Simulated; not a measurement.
Question: Calculated with a radial shooting solver on a logarithmic mesh with Libxc functionals: scalar-relativistic Kohn-Sham, r2SCAN, spin-unpolarised, spherical densities, finite nucleus; meta-GGA in the generalised Kohn-Sham scheme; Fermi nuclear charge, rms radius of each element as measured or else 0.836 A^(1/3) + 0.57 fm. Each species is in its NIST ground configuration. Rank Sg+, Cr+, W+, Mo+ by radius at which the density is 0.001 e/bohr^3 (bohr), largest first.

Answer: Sg+ 4.45, W+ 4.32, Mo+ 3.99, Cr+ 3.62.

Run times: 8 timed runs behind this took 0.1 to 0.23 s of wall time each (median 0.15 s), on one thread (processor not recorded).
